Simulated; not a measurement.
`C[C](=N)[AlH2]` + `OCBCl` → `OC[BH][AlH2]` + `CC(=N)Cl`  (formal exchange of groups at the Al–C bond)

Isolated molecules relaxed with PBE0-D4/def2-TZVP; ΔE leaves out vibrations. CBS: MP2 limit from def2 TZ/QZ plus the TZ coupled-cluster correction, frozen cores. DFT in def2-TZVPP. B3LYP here is the variant with VWN-RPA as its local correlation; programs differ in this. One conformer a species, not always the lowest.

```
         species  B3LYP energy (Eh)
`C[C](=N)[AlH2]`         -377.05196
         `OCBCl`         -600.90318
  `OC[BH][AlH2]`         -384.24914
      `CC(=N)Cl`         -593.65212
```

Work out ΔE.

ΔE = (-384.24914) + (-593.65212) − (-377.05196) − (-600.90318) = 0.05388 Eh = +1.47 eV. CCSD(T)/CBS gives +1.55 eV.

What do rigid-rotor, harmonic-oscillator terms from PBE0-D4/def2-TZVP frequencies (298.15 K, 1 bar) make of the CCSD(T)/CBS value? (An estimate is asked.)

The calculation gave: ΔZPE = -0.03 eV, ΔH = +1.52 eV, ΔS = 3 J/(mol·K), ΔG = +1.51 eV.

Largest T1 diagnostic among the species: 0.012.

From BLYP to BHLYP (50 % exact exchange), in def2-TZVPP and without D4, ΔE moves by +0.11 eV. At CCSD(T), def2-SVP lies +0.06 eV from the extrapolated value and def2-TZVPP −0.00 eV.

Wall times of runs on species here (8 to 10 atoms): CCSD(T)/def2-SVP single point (4 runs), 2.1 to 3.5 s each; PBE0-D4/def2-TZVP vibrational analysis (4 runs), 80 s to 2.7 min each. They ran on 2 threads of Arm Neoverse V1 or Arm Neoverse V2. The hosts were shared, and the program was a development build.
